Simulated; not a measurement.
Values are calculated unless marked as measured or tabulated.
Pd II, configuration [Kr] 4d7 5d2 (not the ground configuration). Level of theory: scalar-relativistic Kohn-Sham, r2SCAN, spin-polarised, spherical densities, finite nucleus; open shells are filled with parallel spins first (spin-orbit coupling, left out, can overturn this in heavy ions); meta-GGA in the generalised Kohn-Sham scheme; Fermi nuclear charge, rms radius 4.5318 fm (a radial shooting solver on a logarithmic mesh with Libxc functionals).

Radial electron density D(r) = 4 pi r^2 rho(r):

r (bohr)  D(r) (e/bohr)  spin D(r)
0.005006          16.55  -0.000355
0.005827          20.44  -0.000437
0.006784          24.92  -0.000530
0.007897          29.96  -0.000635
0.009194          35.43  -0.000747
0.0107            41.11  -0.000863
0.01246           46.67  -0.000977
0.01451           51.67   -0.00108
0.01689           55.65   -0.00117
0.01966           58.12   -0.00124
0.02289           58.78   -0.00127
0.02664           57.65   -0.00126
0.03102           55.17   -0.00111
0.03611           52.32  -0.000618
0.04204           50.45   0.000695
0.04894           50.91    0.00387
0.05697           54.45     0.0109
0.06632           60.71     0.0251
0.07721           67.85     0.0517
0.08989           73.06     0.0972
0.1046            73.67      0.169
0.1218            68.76      0.270
0.1407            60.66      0.392
0.1638            52.41      0.533
0.1907            48.66      0.656
0.222             50.91      0.717
0.2584            56.28      0.667
0.3008            59.00      0.494
0.3502            54.63      0.243
0.4077            43.36     0.0280
0.4746            29.87   -0.00164
0.5525            19.75      0.281
0.6433            15.64      0.885
0.7488            15.98       1.71
0.8718            17.06       2.44
1.015             16.17       2.81
1.181             13.08       2.68
1.375             9.074       2.19
1.601             5.473       1.53
1.864             2.923      0.932
2.17              1.437      0.536
2.526            0.7359      0.370
2.941            0.5046      0.373
3.424            0.4902      0.450
3.986            0.5243      0.514
4.64             0.5040      0.502
5.402            0.4071      0.407
6.289            0.2656      0.266
7.321            0.1363      0.136
8.523           0.05337     0.0534
9.922           0.01541     0.0154
11.55          0.003175    0.00317
13.45         0.0004518   0.000452

D(r) has 5 maxima, at r = 0.0223, 0.0989, 0.298, 0.893, 4.12 bohr, and minima at 0.0445, 0.194, 0.675, 3.21 bohr, inside which lie 2.02, 11.14, 28.99, 43.25 electrons.

Cost: the run behind this took 0.28 s of wall time on one thread (processor not recorded).
